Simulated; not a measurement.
Species: Pb III. Configuration: [Xe] 4f14 5d9.5 6s2 5f0.5 (fractional occupations, a model configuration).

Calculated with a radial shooting solver on a logarithmic mesh with Libxc functionals: Dirac Kohn-Sham, XLYP, spin-unpolarised, spherical densities, point nucleus; open shells fill j = l - 1/2 first.

Energy parts (hartree):
| part | energy |
|---|---|
| total | -20929.3970 |
| kinetic | 24374.0735 |
| electron-nucleus | -52919.7094 |
| Hartree | 8007.9773 |
| exchange-correlation | -391.7384 |

Orbitals (lengths in bohr, moments of r in powers of bohr; r(90%) holds 90 % of the orbital's charge):
1s1/2: occ. 2; eigenvalue (hartree) -3234.567; r(90%) 0.0294; <1/r> 101.5; <r> 0.01604
2s1/2: occ. 2; eigenvalue (hartree) -578.6898; r(90%) 0.105; <1/r> 25.08; <r> 0.06688
2p1/2: occ. 2; eigenvalue (hartree) -555.7032; r(90%) 0.0918; <1/r> 25.01; <r> 0.05487
2p3/2: occ. 4; eigenvalue (hartree) -475.1932; r(90%) 0.104; <1/r> 19.97; <r> 0.06379
3s1/2: occ. 2; eigenvalue (hartree) -139.5025; r(90%) 0.256; <1/r> 9.194; <r> 0.1739
3p1/2: occ. 2; eigenvalue (hartree) -129.1449; r(90%) 0.248; <1/r> 9.101; <r> 0.1644
3p3/2: occ. 4; eigenvalue (hartree) -111.1817; r(90%) 0.270; <1/r> 7.781; <r> 0.1807
3d3/2: occ. 4; eigenvalue (hartree) -94.18548; r(90%) 0.244; <1/r> 7.681; <r> 0.1570
3d5/2: occ. 6; eigenvalue (hartree) -90.36383; r(90%) 0.251; <1/r> 7.387; <r> 0.1619
4s1/2: occ. 2; eigenvalue (hartree) -32.19630; r(90%) 0.551; <1/r> 3.904; <r> 0.3840
4p1/2: occ. 2; eigenvalue (hartree) -27.71650; r(90%) 0.560; <1/r> 3.793; <r> 0.3853
4p3/2: occ. 4; eigenvalue (hartree) -23.31824; r(90%) 0.608; <1/r> 3.336; <r> 0.4198
4d3/2: occ. 4; eigenvalue (hartree) -16.02996; r(90%) 0.633; <1/r> 3.139; <r> 0.4246
4d5/2: occ. 6; eigenvalue (hartree) -15.20941; r(90%) 0.649; <1/r> 3.036; <r> 0.4357
5s1/2: occ. 2; eigenvalue (hartree) -6.08044; r(90%) 1.21; <1/r> 1.623; <r> 0.8528
4f5/2: occ. 6; eigenvalue (hartree) -5.77406; r(90%) 0.716; <1/r> 2.696; <r> 0.4507
4f7/2: occ. 8; eigenvalue (hartree) -5.58907; r(90%) 0.726; <1/r> 2.657; <r> 0.4570
5p1/2: occ. 2; eigenvalue (hartree) -4.54936; r(90%) 1.31; <1/r> 1.501; <r> 0.9106
5p3/2: occ. 4; eigenvalue (hartree) -3.72124; r(90%) 1.44; <1/r> 1.333; <r> 1.001
5d3/2: occ. 4; eigenvalue (hartree) -1.60290; r(90%) 1.88; <1/r> 1.050; <r> 1.252
5d5/2: occ. 5.5; eigenvalue (hartree) -1.50406; r(90%) 1.95; <1/r> 1.011; <r> 1.295
6s1/2: occ. 2; eigenvalue (hartree) -1.11547; r(90%) 3.07; <1/r> 0.6035; <r> 2.133
5f5/2: occ. 0.5; eigenvalue (hartree) -0.21133; r(90%) 8.25; <1/r> 0.2283; <r> 5.346
5f7/2: occ. 0; eigenvalue (hartree) -0.21102; r(90%) 8.27; <1/r> 0.2271; <r> 5.365

The highest occupied level is 5f5/2 at -5.751 eV. The density falls to 0.001 e/bohr^3 at r = 3.87 bohr.

Run on one thread of a shared host, so times are rough (Intel(R) Xeon(R) Platinum 8488C): 0.21 s of CPU time, 0.23 s wall, 15 iterations on 2587 mesh points.
